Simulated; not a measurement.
The gradient vanishes at this geometry of C2H4Ga2 (point group D2d).

```xyz
8

Ga     2.4555     0.3632     0.4719
C      0.5941     0.0877     0.1142
C     -0.5940    -0.0880    -0.1140
Ga    -2.4555    -0.3632    -0.4718
H      3.3867    -0.8876     0.5350
H      2.9563     1.8260     0.6839
H     -2.9290    -0.3539    -1.9589
H     -3.4140    -0.5843     0.7398
```
Charge 0, spin multiplicity 1.

A frequency calculation with PBE0/def2-TZVP, restricted follows. What does it show?

Minimum. Vibrational wavenumbers (cm⁻¹): 81, 81, 120, 247, 262, 262, 534, 534, 623, 623, 647, 752 (the lowest ones).
